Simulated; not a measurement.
```yaml
crystal:
  periodic: [false, false, false]
  atoms:
    - {symbol: O, position_ang: [-1.192393, 1.226335, 0.100374]}
    - {symbol: C, position_ang: [-0.081800, 0.816758, 0.751225]}
    - {symbol: Cl, position_ang: [-0.186456, 1.048042, 2.571978]}
    - {symbol: O, position_ang: [0.299791, -0.458575, 0.520682]}
    - {symbol: Si, position_ang: [0.550269, -1.107996, -0.894625]}
    - {symbol: H, position_ang: [-1.924469, 0.738979, 0.454609]}
    - {symbol: H, position_ang: [0.721850, 1.516672, 0.411671]}
    - {symbol: H, position_ang: [-0.693111, -1.309929, -1.680522]}
    - {symbol: H, position_ang: [1.241001, -2.365125, -0.681678]}
    - {symbol: H, position_ang: [1.366142, -0.163990, -1.702484]}
basis:
  gaussian: {orbitals: def2-TZVP}
magnetization: {spin_polarized: true, initial_magnetization: 6}
hamiltonian: {xc: {name: wB97}}
output: {forces: true}
```

```sh
$ dft run in.yaml --threads 4 --pin off --events-out ev --progress --plain --max-ram 10444MiB
```

Output, abridged:

```
Functional definition: wB97
1210 factors; their error is unknown
388 factors; integrals over basis functions are off by at most 4.1e-5 eV
mean field evaluation 1: about -25580.3888 eV, gradient 4.5e1 eV
mean field evaluation 2: about -25549.8775 eV, gradient 9.3e1 eV
mean field evaluation 4: about -25589.9635 eV, gradient 1.0e1 eV
mean field evaluation 8: about -25591.0843 eV, gradient 2.6e0 eV
mean field evaluation 16: about -25591.4665 eV, gradient 7.6e-2 eV
mean field evaluation 32: about -25591.4460 eV, gradient 5.7e-3 eV
mean field evaluation 64: about -25591.4460 eV, gradient 1.7e-5 eV
mean field -25591.44599320 eV, -940.4682937451 hartree, gradient 8.9e-7 eV, S^2 12.021822; 6 other end points of the search recorded, 0 dependent functions left out
reference -25591.44598971 eV, -940.4682936168 hartree; 32, 26 occupied and 165, 171 virtual orbitals, 1210 factors
Total energy: -25591.44598971 eV, -940.4682936168 hartree
Atom 0 at    -1.192393     1.226335     0.100374 Å, force     3.063113     4.922334    -4.865667 eV/Å
Atom 1 at    -0.081800     0.816758     0.751225 Å, force     4.396246     0.631177    -4.366148 eV/Å
Atom 2 at    -0.186456     1.048042     2.571978 Å, force    -0.406893     1.315991     7.364594 eV/Å
Atom 3 at     0.299791    -0.458575     0.520682 Å, force    -0.645029     0.325199     2.677945 eV/Å
Atom 4 at     0.550269    -1.107996    -0.894625 Å, force     2.517321    -3.594789    -3.383976 eV/Å
Atom 5 at    -1.924469     0.738979     0.454609 Å, force    -7.226428    -4.339071     2.882257 eV/Å
Atom 6 at     0.721850     1.516672     0.411671 Å, force    -0.107630    -0.269540     0.509381 eV/Å
Atom 7 at    -0.693111    -1.309929    -1.680522 Å, force    -1.078717     0.383719    -0.883473 eV/Å
Atom 8 at     1.241001    -2.365125    -0.681678 Å, force    -0.150862    -0.448909     0.576198 eV/Å
Atom 9 at     1.366142    -0.163990    -1.702484 Å, force    -0.361122     1.073888    -0.511110 eV/Å
Dipole moment:     0.700608     0.539123     0.223884 e Å
```

**Question.** What is wrong with this run?

**Answer.** The spin is set far too high for this molecule. The calculation finished and met its thresholds. The result belongs to that input, not to the molecule as meant.
